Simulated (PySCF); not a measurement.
Mean harmonic wavenumber (cm⁻¹) of eight silicon and germanium compounds: PBE-D3(BJ) beside B3LYP-D3(BJ), computed with PySCF for isolated molecules in the bases named; differences from unrounded values. The eight are the first of their class met in an unordered collection, after screening for sound electronic states; none was chosen by its value. Each level has its own optimised geometry.

```
molecule                                                                                                                 basis  B3LYP-D3(BJ)  PBE-D3(BJ)  difference
--------------------------------------------------------------------------------------------------------------------  --------  ------------  ----------  ----------
C4H10OSi, SMILES O1CC[C@]1([SiH3])C                                                                                   def2-SVP          1347        1308         -39
C₂H₃Cl₂FSi, SMILES ClC(Cl)=C([SiH3])F                                                                                 def2-SVP           859         831         -28
CH3ClF2OSi, SMILES C(O)[Si](F)(F)Cl                                                                                   def2-SVP          1052         ___         ___
CH3Cl2NSi2, SMILES Cl[Si]1(Cl)N=C[SiH2]1                                                                              def2-SVP           867         836         -31
C4H7ClSi, SMILES C(=C=C[SiH2]C)Cl                                                                                     def2-SVP          1214         ___         ___
C2H10O2Si2, SMILES O[SiH2]C([SiH2]O)C                                                                                 def2-SVP          1232         ___         ___
Si(OMe)(SiH3) (CH6OSi2), SMILES CO[Si][SiH3] (connectivity only; charge and spin as stated), neutral, multiplicity 1  def2-SVP          1214        1177         -38
CH6ClFOSi2, SMILES [C@@H]([Si@@H](F)Cl)(O)[SiH3]                                                                      def2-SVP          1033         999         -33
```

Fill in the missing entries. (Estimate from the structure and the level; the computed values follow.)


- C4H7ClSi, SMILES C(=C=C[SiH2]C)Cl, PBE-D3(BJ): 1180
- C4H7ClSi, SMILES C(=C=C[SiH2]C)Cl, difference: -33
- C2H10O2Si2, SMILES O[SiH2]C([SiH2]O)C, PBE-D3(BJ): 1197
- C2H10O2Si2, SMILES O[SiH2]C([SiH2]O)C, difference: -35
- CH3ClF2OSi, SMILES C(O)[Si](F)(F)Cl, PBE-D3(BJ): 1022
- CH3ClF2OSi, SMILES C(O)[Si](F)(F)Cl, difference: -30

PBE-D3(BJ) lies below B3LYP-D3(BJ) in 8 and above it in 0 of the eight; the mean signed difference is -33 and the largest -39 cm⁻¹.
